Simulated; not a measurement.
Nudged elastic band run: ClH5MgO2Si

input.yaml

```yaml
crystal:
  periodic: [false, false, false]
  atoms:
    - { symbol: Mg, position_ang: [-0.956287, -0.682112, -1.123929] }
    - { symbol: O, position_ang: [-0.424633, 1.13882, -1.950455] }
    - { symbol: Cl, position_ang: [-2.140822, -2.227543, -2.18847] }
    - { symbol: H, position_ang: [0.158372, 1.245455, -1.141867] }
    - { symbol: O, position_ang: [0.119201, -0.035921, 0.264742] }
    - { symbol: Si, position_ang: [0.64067, -0.153737, 1.825609] }
    - { symbol: H, position_ang: [0.127405, 1.270176, -2.746134] }
    - { symbol: H, position_ang: [1.695001, 0.884841, 2.111107] }
    - { symbol: H, position_ang: [1.253027, -1.49808, 2.12758] }
    - { symbol: H, position_ang: [-0.471834, 0.058101, 2.821816] }
basis:
  gaussian: { orbitals: "6-31G*" }
hamiltonian:
  xc: pbe
  dispersion: d4
neb:
  order_check: false
  images: 9
  f_tol: 0.05
  max_iterations: 60
  final_atoms:
    - { symbol: Mg, position_ang: [-0.90951323, -0.70791615, -1.14017791] }
    - { symbol: O, position_ang: [-0.49293256, 1.15794826, -1.93973035] }
    - { symbol: Cl, position_ang: [-1.93729928, -2.34271413, -2.2366146] }
    - { symbol: H, position_ang: [0.05654899, 1.2982517, -1.11218434] }
    - { symbol: O, position_ang: [0.0689393, 0.0103837, 0.28335346] }
    - { symbol: Si, position_ang: [0.63540221, -0.15150626, 1.82478433] }
    - { symbol: H, position_ang: [0.07358167, 1.33206873, -2.71672031] }
    - { symbol: H, position_ang: [1.86622694, 0.69323554, 2.03193041] }
    - { symbol: H, position_ang: [1.01415473, -1.57419072, 2.15035812] }
    - { symbol: H, position_ang: [-0.37500879, 0.28443933, 2.85500019] }
  initial_path:
    images:
      - { positions_ang: [[-0.956287, -0.682112, -1.123929], [-0.424633, 1.13882, -1.950455], [-2.140822, -2.227543, -2.18847], [0.158372, 1.245455, -1.141867], [0.119201, -0.035921, 0.264742], [0.64067, -0.153737, 1.825609], [0.127405, 1.270176, -2.746134], [1.695001, 0.884841, 2.111107], [1.253027, -1.49808, 2.12758], [-0.471834, 0.058101, 2.821816]] }
      - { positions_ang: [[-1.11210387, -0.65837185, -1.18584883], [-0.36657333, 1.15520688, -1.90711532], [-2.08152324, -2.25657425, -2.25770303], [0.09753693, 1.15007973, -1.02179726], [0.01548531, -0.01882743, 0.30859479], [0.64216722, -0.12450677, 1.79931098], [0.24817238, 1.20797567, -2.60736009], [1.68681601, 0.91560994, 1.97785271], [1.26102946, -1.46487768, 2.04581979], [-0.39090689, 0.09428577, 2.84824526]] }
      - { positions_ang: [[-1.26792074, -0.63463171, -1.24776867], [-0.30851365, 1.17159376, -1.86377563], [-2.02222447, -2.2856055, -2.32693606], [0.03670186, 1.05470446, -0.90172752], [-0.08823038, -0.00173387, 0.35244758], [0.64366444, -0.09527655, 1.77301296], [0.36893977, 1.14577534, -2.46858618], [1.67863102, 0.94637888, 1.84459842], [1.26903193, -1.43167536, 1.96405958], [-0.30997977, 0.13047054, 2.87467452]] }
      - { positions_ang: [[-1.42373761, -0.61089156, -1.3096885], [-0.25045398, 1.18798064, -1.82043595], [-1.96292571, -2.31463675, -2.39616909], [-0.02413322, 0.95932919, -0.78165778], [-0.19194607, 0.0153597, 0.39630037], [0.64516166, -0.06604632, 1.74671494], [0.48970715, 1.08357501, -2.32981228], [1.67044603, 0.97714781, 1.71134413], [1.27703439, -1.39847304, 1.88229936], [-0.22905266, 0.16665531, 2.90110378]] }
      - { positions_ang: [[-1.57955448, -0.58715141, -1.37160833], [-0.1923943, 1.20436752, -1.77709627], [-1.90362694, -2.343668, -2.46540212], [-0.08496829, 0.86395392, -0.66158804], [-0.29566176, 0.03245327, 0.44015317], [0.64665889, -0.03681609, 1.72041692], [0.61047453, 1.02137468, -2.19103837], [1.66226105, 1.00791675, 1.57808985], [1.28503685, -1.36527071, 1.80053915], [-0.14812554, 0.20284007, 2.92753304]] }
      - { positions_ang: [[-1.73537135, -0.56341126, -1.43352816], [-0.13433463, 1.2207544, -1.73375658], [-1.84432818, -2.37269925, -2.53463515], [-0.14580336, 0.76857865, -0.5415183], [-0.39937745, 0.04954684, 0.48400596], [0.64815611, -0.00758586, 1.6941189], [0.73124192, 0.95917436, -2.05226446], [1.65407606, 1.03868569, 1.44483556], [1.29303932, -1.33206839, 1.71877894], [-0.06719843, 0.23902484, 2.9539623]] }
      - { positions_ang: [[-1.57019973, -0.59231224, -1.37485811], [-0.20605421, 1.20819317, -1.77495134], [-1.8629224, -2.36670222, -2.47503104], [-0.10533289, 0.87451326, -0.65565151], [-0.3057141, 0.04171421, 0.44387546], [0.64560533, -0.03636994, 1.72025199], [0.59970987, 1.03375323, -2.18515563], [1.69650623, 0.96959566, 1.56225453], [1.2372624, -1.38049286, 1.80509477], [-0.1287605, 0.24810774, 2.93416988]] }
      - { positions_ang: [[-1.4050281, -0.62121322, -1.31618806], [-0.2777738, 1.19563194, -1.81614609], [-1.88151662, -2.3607052, -2.41542693], [-0.06486242, 0.98044787, -0.76978472], [-0.21205075, 0.03388158, 0.40374496], [0.64305455, -0.06515402, 1.74638508], [0.46817782, 1.10833211, -2.3180468], [1.73893641, 0.90050563, 1.6796735], [1.18148548, -1.42891732, 1.89141061], [-0.19032257, 0.25719064, 2.91437746]] }
      - { positions_ang: [[-1.23985648, -0.6501142, -1.25751801], [-0.34949339, 1.18307071, -1.85734084], [-1.90011084, -2.35470817, -2.35582282], [-0.02439195, 1.08638248, -0.88391792], [-0.1183874, 0.02604895, 0.36361446], [0.64050377, -0.0939381, 1.77251816], [0.33664577, 1.18291098, -2.45093797], [1.78136659, 0.8314156, 1.79709247], [1.12570857, -1.47734179, 1.97772645], [-0.25188465, 0.26627353, 2.89458503]] }
      - { positions_ang: [[-1.07468485, -0.67901517, -1.19884796], [-0.42121297, 1.17050948, -1.8985356], [-1.91870506, -2.34871115, -2.29621871], [0.01607852, 1.19231709, -0.99805113], [-0.02472405, 0.01821633, 0.32348396], [0.63795299, -0.12272218, 1.79865125], [0.20511372, 1.25748986, -2.58382914], [1.82379677, 0.76232557, 1.91451144], [1.06993165, -1.52576626, 2.06404228], [-0.31344672, 0.27535643, 2.87479261]] }
      - { positions_ang: [[-0.90951323, -0.70791615, -1.14017791], [-0.49293256, 1.15794826, -1.93973035], [-1.93729928, -2.34271413, -2.2366146], [0.05654899, 1.2982517, -1.11218434], [0.0689393, 0.0103837, 0.28335346], [0.63540221, -0.15150626, 1.82478433], [0.07358167, 1.33206873, -2.71672031], [1.86622694, 0.69323554, 2.03193041], [1.01415473, -1.57419072, 2.15035812], [-0.37500879, 0.28443933, 2.85500019]] }
```

Run as:

```bash
$ dft run input.yaml --threads 2 --pin off --max-ram 3072MiB --backend cpu --events-out ev --progress --plain --runs-dir out
```

Output, in part (warnings, iteration lines, the closing report on the highest movable image, with atoms numbered from 0):

```
NEB end point (image 0): max|allowed force component| = 1.048e-2 eV/Å (the criterion of neb.relax_end_points is 1.000e-2)
NEB end point (image 10): max|allowed force component| = 1.547e-2 eV/Å (the criterion of neb.relax_end_points is 1.000e-2)
NEB iter   1: max|band force component| = 4.445e0 eV/Å  barrier→ = 1.7990 eV  barrier← = 1.8007 eV  Δτ_max = 0.2000 Å  (298 SCF iters)
NEB iter   2: max|band force component| = 1.887e0 eV/Å  barrier→ = 0.7660 eV  barrier← = 0.7676 eV  Δτ_max = 0.2000 Å  (262 SCF iters)
NEB iter   3: max|band force component| = 1.522e0 eV/Å  barrier→ = 0.5743 eV  barrier← = 0.5760 eV  Δτ_max = 0.2000 Å  (264 SCF iters)
NEB iter   4: max|band force component| = 5.646e-1 eV/Å  barrier→ = 0.3446 eV  barrier← = 0.3462 eV  Δτ_max = 0.1990 Å  (250 SCF iters)
NEB iter   5: max|band force component| = 7.460e-1 eV/Å  barrier→ = 0.2560 eV  barrier← = 0.2576 eV  Δτ_max = 0.1007 Å  (247 SCF iters)
NEB iter   6: max|band force component| = 7.405e-1 eV/Å  barrier→ = 0.1930 eV  barrier← = 0.1947 eV  Δτ_max = 0.1000 Å  (252 SCF iters)
NEB iter   7: max|band force component| = 5.063e-1 eV/Å  barrier→ = 0.1182 eV  barrier← = 0.1198 eV  Δτ_max = 0.0998 Å  (248 SCF iters)
NEB iter   8: max|band force component| = 8.137e-1 eV/Å  barrier→ = 0.0715 eV  barrier← = 0.0731 eV  Δτ_max = 0.0500 Å  (252 SCF iters)
NEB iter   9: max|band force component| = 4.359e-1 eV/Å  barrier→ = 0.0495 eV  barrier← = 0.0511 eV  CI = image 5  Δτ_max = 0.0499 Å  (247 SCF iters)
NEB iter  10: max|band force component| = 6.074e-1 eV/Å  barrier→ = 0.0431 eV  barrier← = 0.0448 eV  CI = image 5  Δτ_max = 0.0994 Å  (252 SCF iters)
NEB iter  11: max|band force component| = 2.979e-1 eV/Å  barrier→ = 0.0222 eV  barrier← = 0.0238 eV  CI = image 5  Δτ_max = 0.0555 Å  (246 SCF iters)
NEB iter  12: max|band force component| = 1.512e-1 eV/Å  barrier→ = 0.0222 eV  barrier← = 0.0239 eV  CI = image 5  Δτ_max = 0.1613 Å  (248 SCF iters)
NEB iter  13: max|band force component| = 3.074e-1 eV/Å  barrier→ = 0.0194 eV  barrier← = 0.0210 eV  CI = image 5  Δτ_max = 0.0823 Å  (254 SCF iters)
NEB iter  14: max|band force component| = 2.059e-1 eV/Å  barrier→ = 0.0197 eV  barrier← = 0.0213 eV  CI = image 5  Δτ_max = 0.0730 Å  (250 SCF iters)
NEB iter  15: max|band force component| = 1.718e-1 eV/Å  barrier→ = 0.0257 eV  barrier← = 0.0273 eV  CI = image 5  Δτ_max = 0.0819 Å  (250 SCF iters)
NEB iter  16: max|band force component| = 2.381e-1 eV/Å  barrier→ = 0.0162 eV  barrier← = 0.0179 eV  CI = image 5  Δτ_max = 0.0410 Å  (247 SCF iters)
NEB iter  17: max|band force component| = 3.821e-1 eV/Å  barrier→ = 0.0100 eV  barrier← = 0.0116 eV  CI = image 5  Δτ_max = 0.0205 Å  (251 SCF iters)
NEB iter  18: max|band force component| = 9.442e-2 eV/Å  barrier→ = 0.0090 eV  barrier← = 0.0107 eV  CI = image 5  Δτ_max = 0.0410 Å  (255 SCF iters)
NEB iter  19: max|band force component| = 8.315e-2 eV/Å  barrier→ = 0.0058 eV  barrier← = 0.0075 eV  CI = image 5  Δτ_max = 0.0412 Å  (252 SCF iters)
NEB iter  20: max|band force component| = 6.667e-2 eV/Å  barrier→ = 0.0027 eV  barrier← = 0.0044 eV  CI = image 5  Δτ_max = 0.0410 Å  (251 SCF iters)
NEB iter  21: max|band force component| = 7.871e-2 eV/Å  barrier→ = 0.0007 eV  barrier← = 0.0023 eV  CI = image 5  Δτ_max = 0.0205 Å  (250 SCF iters)
NEB iter  22: max|band force component| = 3.500e-2 eV/Å  barrier→ = 0.0002 eV  barrier← = 0.0018 eV  CI = image 5  Δτ_max = 0.0409 Å  (245 SCF iters)
NEB iter  23: max|band force component| = 1.696e-1 eV/Å  barrier→ = -0.0006 eV  barrier← = 0.0011 eV  CI = image 1  Δτ_max = 0.0398 Å  (28 SCF iters)
NEB iter  24: max|band force component| = 6.111e-2 eV/Å  barrier→ = -0.0003 eV  barrier← = 0.0014 eV  CI = image 5  Δτ_max = 0.0524 Å  (243 SCF iters)
NEB iter  25: max|band force component| = 1.955e-1 eV/Å  barrier→ = -0.0006 eV  barrier← = 0.0011 eV  CI = image 1  Δτ_max = 0.0247 Å  (232 SCF iters)
NEB iter  26: max|band force component| = 1.967e-1 eV/Å  barrier→ = -0.0005 eV  barrier← = 0.0011 eV  CI = image 1  Δτ_max = 0.0212 Å  (242 SCF iters)
NEB iter  27: max|band force component| = 9.127e-2 eV/Å  barrier→ = -0.0002 eV  barrier← = 0.0014 eV  CI = image 5  Δτ_max = 0.0467 Å  (232 SCF iters)
NEB iter  28: max|band force component| = 1.578e-1 eV/Å  barrier→ = -0.0005 eV  barrier← = 0.0011 eV  CI = image 1  Δτ_max = 0.0525 Å  (222 SCF iters)
NEB iter  29: max|band force component| = 1.638e-1 eV/Å  barrier→ = -0.0005 eV  barrier← = 0.0012 eV  CI = image 1  Δτ_max = 0.1051 Å  (247 SCF iters)
NEB iter  30: max|band force component| = 9.618e-2 eV/Å  barrier→ = 0.0004 eV  barrier← = 0.0021 eV  CI = image 4  Δτ_max = 0.0391 Å  (251 SCF iters)
NEB iter  31: max|band force component| = 4.735e-2 eV/Å  barrier→ = -0.0004 eV  barrier← = 0.0013 eV  CI = image 1  Δτ_max = 0.0000 Å  (496 SCF iters)
Total energy: -30006.58309738 eV, -1102.7215896362 hartree
Atom 0 at    -0.950623    -0.689949    -1.130511 Å, force     0.004050     0.001221     0.000384 eV/Å
Atom 1 at    -0.437512     1.143394    -1.944614 Å, force     0.001499    -0.000896     0.003300 eV/Å
Atom 2 at    -2.106307    -2.248374    -2.207472 Å, force     0.000527    -0.000790    -0.000671 eV/Å
Atom 3 at     0.134849     1.250903    -1.127733 Å, force    -0.000783     0.000495    -0.004701 eV/Å
Atom 4 at     0.106926    -0.033252     0.267211 Å, force    -0.004804    -0.001594     0.003268 eV/Å
Atom 5 at     0.640938    -0.153155     1.823812 Å, force    -0.003375     0.001112    -0.001508 eV/Å
Atom 6 at     0.123794     1.282739    -2.732292 Å, force    -0.000867     0.001022     0.000960 eV/Å
Atom 7 at     1.728265     0.856295     2.089554 Å, force     0.002503    -0.002177    -0.001242 eV/Å
Atom 8 at     1.213129    -1.513511     2.132908 Å, force     0.000816     0.000081    -0.000526 eV/Å
Atom 9 at    -0.453359     0.104908     2.829137 Å, force     0.000435     0.001527     0.000735 eV/Å
Dipole moment:     0.465074     0.727970    -0.313624 e Å
```

It converged. The band force fell under the threshold earlier too, but the program's further tests of the path sent the band on. The highest image is an end point: on this band no image between the ends rises above it.

Final band:

```tsv
image	path coordinate (Å)	energy (kcal/mol)
0	0.00	0.0
1	0.10	0.0
2	0.20	0.0
3	0.31	0.0
4	0.41	0.0
5	0.52	0.0
6	0.63	0.0
7	0.75	-0.1
8	0.86	-0.1
9	0.97	-0.1
10	1.08	0.0
```

The run took 7.8 min on 2 threads of Intel(R) Xeon(R) Platinum 8375C CPU @ 2.90GHz (Ice Lake), on a shared host, peak memory 0.17 GiB.
